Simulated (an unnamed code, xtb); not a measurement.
Stretching the Te1–H2 bond in hydrogen telluride (SMILES [TeH2]) (multiplicity 1 held, fragments rigid). Energies count from the point at 1.661 Å.
Geometry at that point (charge 0, multiplicity 1):
```xyz
3

Te     0.000     0.043     0.002
H     -1.180    -1.125    -0.039
H      1.178    -1.127    -0.047
```

```csv
level,energy at R = 5.316 Å (kJ/mol),cost
GFN2-xTB,382.6,-
R-HF/def2-TZVPP,677.4,-
R-PBE/def2-TZVPP,440.4,×1
R-r2SCAN/def2-TZVPP,475.8,×2
U-r2SCAN/def2-TZVPP,304.7,-
U-B3LYP/def2-TZVPP,307.4,-
R-wB97X-V/def2-TZVPP,630.7,×2
U-wB97X-V/def2-TZVPP,309.2,-
R-MP2/def2-TZVPP,362.6,-
R-SCS-MP2/def2-TZVPP,300.1,-
U-SCS-MP2/def2-TZVPP,299.3,-
R-CCSD/def2-TZVPP,345.9,-
U-CCSD/def2-TZVPP,299.2,-
R-CCSD(T)/def2-TZVPP,267.2,×4
U-CCSD(T)/def2-TZVPP,302.8,-
R-CCSDT(Q)/def2-TZVPP,301.5,×60
"CASSCF(2,2)/def2-TZVPP",264.0,-
"SC-NEVPT2 on CASSCF(2,2)/def2-TZVPP",290.6,-
"FIC-NEVPT4(SD) on CASSCF(2,2)/def2-TZVPP",300.1,-
"FIC-MRCISD+Q on CASSCF(2,2)/def2-TZVPP",303.2,-
```

The rows run from 264.0 (CASSCF(2,2)/def2-TZVPP) to 677.4 kJ/mol (R-HF/def2-TZVPP). The 3 U-functionals in def2-TZVPP without D3 or D4 span 4.5, from U-r2SCAN to U-wB97X-V. With the bond this far broken, restricted coupled cluster fails: R-CCSD ends too high (345.9) and R-CCSD(T) too low (267.2 kJ/mol), beside 302.8 from U-CCSD(T) and 303.2 from FIC-MRCISD+Q, so neither restricted value is the bond's true energy.

R- and RO- levels are restricted; in cc, def2 and unpolarised 6-31G sets they are followed outwards from rest. Unrestricted levels (U-) break spin symmetry where that is lower. Active spaces are followed from a long bond inwards. Levels need not reach the same state.

Frozen-core correlation. Filled d and f shells under p-block atoms count as core.

Doubts at one or more of the structures used: a restricted determinant that unrestricted orbitals would lower (R-HF/def2-TZVPP, R-PBE/def2-TZVPP, R-r2SCAN/def2-TZVPP, R-wB97X-V/def2-TZVPP, R-MP2/def2-TZVPP, R-SCS-MP2/def2-TZVPP, R-CCSD/def2-TZVPP, R-CCSD(T)/def2-TZVPP, R-CCSDT(Q)/def2-TZVPP); a spin-contaminated determinant (U-r2SCAN/def2-TZVPP, U-B3LYP/def2-TZVPP, U-wB97X-V/def2-TZVPP, U-SCS-MP2/def2-TZVPP, U-CCSD/def2-TZVPP, U-CCSD(T)/def2-TZVPP); other coupled-cluster roots lie near (R-CCSD/def2-TZVPP, R-CCSD(T)/def2-TZVPP, R-CCSDT(Q)/def2-TZVPP); T1 above 0.05 (R-CCSD/def2-TZVPP, R-CCSD(T)/def2-TZVPP, R-CCSDT(Q)/def2-TZVPP).

Codes used: unnamed code (Gaussian orbitals); xtb for the GFN methods. Each number belongs to the level named beside it. In def2 rows elements past Kr take small-core potentials, without spin–orbit coupling. The GFN methods have no spin term and hold the electronic entropy of 300 K.

Costs are rough ratios of core time to R-PBE/def2-TZVPP (about 0.8 s over the structures, on one shared machine); a dash marks a level with no comparable run of its own.

The unnamed code is an electronic-structure program.
